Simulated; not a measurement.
F III, configuration [He] 2s1 2p3 3d1 (not the ground configuration). Calculated with a radial shooting solver on a logarithmic mesh with Libxc functionals: scalar-relativistic Kohn-Sham, PBE, spin-polarised, spherical densities, finite nucleus; open shells are filled with parallel spins first; Fermi nuclear charge, rms radius 2.8976 fm.

Normalised radial functions P(r) = r R(r), r in bohr:

r	2p up
0.007075	0.0013
0.008995	0.0021
0.01143	0.0034
0.01454	0.0054
0.01848	0.0086
0.02349	0.0135
0.02986	0.0212
0.03796	0.0331
0.04826	0.0511
0.06135	0.0779
0.07799	0.1173
0.09915	0.1734
0.126	0.2510
0.1602	0.3538
0.2037	0.4830
0.2569	0.6290
0.3266	0.7898
0.4151	0.9386
0.5278	1.0414
0.6709	1.0603
0.8529	0.9716
1.084	0.7831
1.378	0.5404
1.752	0.3092
2.228	0.1405
2.832	0.0483
3.6	0.0116
4.576	0.0017
5.818	0.0001
7.396	0.0000
9.402	0.0000

2p up: eigenvalue -65.645 eV, 0 radial nodes, <r> = 0.826 bohr, 90 % of the charge inside 1.36 bohr.

Timing: the calculation behind this took 0.13 s (wall time) on one thread of Arm Neoverse N1. The host was shared with other jobs.
